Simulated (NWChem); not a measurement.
```json
[
 {"": "A", "SMILES": "CC=C=CN", "formula": "C4H7N", "geometry optimised at": "B3LYP/6-31G* (spherical d)"},
 {"": "B", "SMILES": "CC#CCN", "formula": "C4H7N", "geometry optimised at": "B3LYP/6-31G* (spherical d)"},
 {"": "C", "SMILES": "CO[Si]O", "formula": "CH4O2Si, singlet", "geometry optimised at": "B3LYP/6-31G* (spherical d)"},
 {"": "D", "SMILES": "C1O[SiH2]O1", "formula": "CH4O2Si", "geometry optimised at": "B3LYP/6-31G* (spherical d)"}
]
```

### Question
Rank by dipole moment, lowest first, as NWChem gives it at Hartree-Fock/def2-TZVP. Flexible species stand in one conformer each, which need not be the lowest.

### Answer
D (0.49 D), A (1.08 D), B (1.74 D), C (2.23 D)
